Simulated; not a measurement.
Species: La II. Configuration: [Kr] 4d10 5s2 5p4 5d2 6d2 (not the ground configuration).

All-electron calculation, Dirac Kohn-Sham, SOGGA, spin-unpolarised, spherical densities, finite nucleus; open shells fill j = l - 1/2 first; Fermi nuclear charge, rms radius 4.855 fm. Program: a radial shooting solver on a logarithmic mesh with Libxc functionals.

Energy parts (eV):
part                      energy
total                 -231056.20
kinetic                247241.30
electron-nucleus      -561273.51
Hartree                 88403.88
exchange-correlation    -5427.88

Orbitals (lengths in bohr, moments of r in powers of bohr; <r^-3> diverges for s and p1/2):
| orbital | occ. | eigenvalue (eV) | <1/r> | <r> | <r^-3> |
|---|---|---|---|---|---|
| 1s1/2 | 2 | -38716.62 | 61.99 | 0.02508 | - |
| 2s1/2 | 2 | -6176.796 | 14.58 | 0.1070 | - |
| 2p1/2 | 2 | -5827.548 | 14.57 | 0.08992 | - |
| 2p3/2 | 4 | -5414.690 | 13.25 | 0.09602 | 6679 |
| 3s1/2 | 2 | -1335.541 | 5.251 | 0.2850 | - |
| 3p1/2 | 2 | -1188.140 | 5.164 | 0.2748 | - |
| 3p3/2 | 4 | -1107.684 | 4.836 | 0.2868 | 1335 |
| 3d3/2 | 4 | -849.0919 | 4.699 | 0.2578 | 217.9 |
| 3d5/2 | 6 | -831.8731 | 4.615 | 0.2616 | 198.9 |
| 4s1/2 | 2 | -284.1390 | 2.172 | 0.6541 | - |
| 4p1/2 | 2 | -229.8714 | 2.069 | 0.6743 | - |
| 4p3/2 | 4 | -212.6947 | 1.962 | 0.7012 | 286.0 |
| 4d3/2 | 4 | -123.6094 | 1.745 | 0.7604 | 38.58 |
| 4d5/2 | 6 | -120.6200 | 1.718 | 0.7700 | 34.91 |
| 5s1/2 | 2 | -55.1935 | 0.8732 | 1.525 | - |
| 5p1/2 | 2 | -39.8752 | 0.7824 | 1.685 | - |
| 5p3/2 | 2 | -37.1030 | 0.7468 | 1.752 | 46.10 |
| 5d3/2 | 2 | -16.0568 | 0.5561 | 2.325 | 4.164 |
| 5d5/2 | 0 | -15.7373 | 0.5488 | 2.354 | 3.766 |
| 6s1/2 | 0 | -12.6088 | 0.3608 | 3.589 | - |
| 6p1/2 | 0 | -9.0165 | 0.2978 | 4.288 | - |
| 6p3/2 | 0 | -8.6008 | 0.2847 | 4.457 | 6.866 |
| 6d3/2 | 2 | -4.5442 | 0.2002 | 6.257 | 0.5480 |
| 6d5/2 | 0 | -4.5019 | 0.1991 | 6.297 | 0.5050 |

The highest occupied level is 6d3/2 at -4.544 eV. The configuration is held as typed, so some empty levels lie below it. The electron density at the nucleus is 3.512e+05 e/bohr^3. Summed over all electrons, <r^2> = 130.4 bohr^2, which gives a Langevin (diamagnetic) susceptibility term of -103 x 10^-6 cm^3/mol. The density falls to 0.001 e/bohr^3 at r = 6.02 bohr.

Timing: the calculation behind this took 0.17 s of wall time on one thread (processor not recorded).
